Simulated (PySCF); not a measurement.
Intended: C2H4AlBr, singlet, geometry from GFN2-xTB (such geometries of metal compounds can be far from the true shape), PySCF with B3LYP/6-31G, IEF-PCM(water).

Input for PySCF:
```python
from pyscf import gto, scf, dft, solvent

mol = gto.M(
    atom='''
Al   -0.573935   -0.576746   -0.141677
H    -2.008428   -0.870210    0.317554
Br    0.342622    1.279704    0.747261
C     0.244768   -1.835642   -1.414288
C    -0.563103   -2.843082   -1.752293
H     1.241747   -1.805533   -1.856618
H    -0.291436   -3.633801   -2.438818
H    -1.562495   -2.910060   -1.334960
''',
    basis='6-31g',
    charge=0,
    spin=0,
    verbose=4,
)

mf = dft.RKS(mol)
mf.xc = 'b3lyp'
mf = mf.PCM()
mf.with_solvent.method = 'IEF-PCM'
mf.with_solvent.eps = 1.78
mf.kernel()
```

What the program printed (banner, timings and long lists left out):

```
PySCF version 2.14.0

[INPUT] verbose = 4
[INPUT] num. atoms = 8
[INPUT] num. electrons = 64
[INPUT] charge = 0
[INPUT] spin (= nelec alpha-beta = 2S) = 0
[INPUT] symmetry False subgroup None
[INPUT] Mole.unit = angstrom
[INPUT] Symbol           X                Y                Z      unit          X                Y                Z       unit  Magmom
[...]
nuclear repulsion = 253.621755515291
number of shells = 36
number of NR pGTOs = 196
number of NR cGTOs = 66
basis = 6-31g
ecp = {}

******** <class 'pyscf.solvent._attach_solvent.PCMRKS'> ********
method = PCMRKS
initial guess = minao
damping factor = 0
level_shift factor = 0
DIIS = <class 'pyscf.scf.diis.CDIIS'>
diis_start_cycle = 1
diis_space = 8
diis_damp = 0
SCF conv_tol = 1e-09
SCF conv_tol_grad = None
SCF max_cycles = 50
direct_scf = True
direct_scf_tol = 1e-13
XC library pyscf.dft.libxc version 7.1.2
    S. Lehtola, C. Steigemann, M. J. T. Oliveira, and M. A. L. Marques,  SoftwareX 7, 1–5 (2018)
XC functionals = b3lyp
    P. J. Stephens, F. J. Devlin, C. F. Chabalowski, and M. J. Frisch,  J. Phys. Chem. 98, 11623 (1994)
radial grids:
    Treutler-Ahlrichs [JCP 102, 346 (1995); DOI:10.1063/1.469408] (M4) radial grids

becke partition: Becke, JCP 88, 2547 (1988); DOI:10.1063/1.454033
pruning grids: <function nwchem_prune>
grids dens level: 3
symmetrized grids: False
atomic radii adjust function: <function treutler_atomic_radii_adjust>
small_rho_cutoff = 0
******** <class 'pyscf.solvent.pcm.PCM'> (In testing) ********

WARN: PCM is an experimental feature. It is still in testing.
Features and APIs may be changed in the future.

lebedev_order = 29 (302 grids per sphere)
eps = 1.78
frozen = False
Set gradient conv threshold to 3.16228e-05
Initial guess from minao.
tot grids = 107072
PCM E_diel = -0.000345065400807335
Solvent Energy = -0.000345065400807335
init E= -2893.96970411605
[...]
PCM E_diel = -0.00517865753141094
Solvent Energy = -0.00517865753141094
cycle= 1 E= -2894.80620987965  delta_E= -0.837  |g|= 0.413  |ddm|= 2.59
[...]
PCM E_diel = -0.00178034270507537
Solvent Energy = -0.00178034270507537
cycle= 2 E= -2894.79023141426  delta_E= 0.016  |g|= 0.482  |ddm|= 1.13
[...]
PCM E_diel = -0.00271626019299368
Solvent Energy = -0.00271626019299368
cycle= 3 E= -2894.8556985881  delta_E= -0.0655  |g|= 0.039  |ddm|= 0.605
[...]
PCM E_diel = -0.00291734753878275
Solvent Energy = -0.00291734753878275
cycle= 4 E= -2894.85602749975  delta_E= -0.000329  |g|= 0.0248  |ddm|= 0.0722
[...]
PCM E_diel = -0.0028696732068748
Solvent Energy = -0.0028696732068748
cycle= 5 E= -2894.85618491206  delta_E= -0.000157  |g|= 0.00523  |ddm|= 0.0249
[...]
PCM E_diel = -0.00285152312388805
Solvent Energy = -0.00285152312388805
cycle= 6 E= -2894.85619261341  delta_E= -7.7e-06  |g|= 0.00158  |ddm|= 0.00717
[...]
PCM E_diel = -0.00285210016960828
Solvent Energy = -0.00285210016960828
cycle= 7 E= -2894.85619325972  delta_E= -6.46e-07  |g|= 9.72e-05  |ddm|= 0.00193
[...]
PCM E_diel = -0.00285293217421074
Solvent Energy = -0.00285293217421074
cycle= 8 E= -2894.85619326362  delta_E= -3.9e-09  |g|= 2.8e-05  |ddm|= 0.00025
[...]
PCM E_diel = -0.00285271480765073
Solvent Energy = -0.00285271480765073
cycle= 9 E= -2894.85619326394  delta_E= -3.22e-10  |g|= 4.71e-06  |ddm|= 6.08e-05
[...]
PCM E_diel = -0.00285273856267943
Solvent Energy = -0.00285273856267943
Extra cycle  E= -2894.85619326393  delta_E= 8.19e-12  |g|= 7.11e-06  |ddm|= 1.63e-05
converged SCF energy = -2894.85619326393
```

**Question.** What went wrong, and how is it mended?

**Answer.** The optical dielectric constant of water was typed for the static one. The run ends without an error, but with the wrong result: -2894.85619 Eh against -2894.86186 Eh for the correct input (3.55 kcal/mol). Mend: 78.3553.
```diff
 mf.with_solvent.method = 'IEF-PCM'
-mf.with_solvent.eps = 1.78
+mf.with_solvent.eps = 78.3553
 mf.kernel()
```
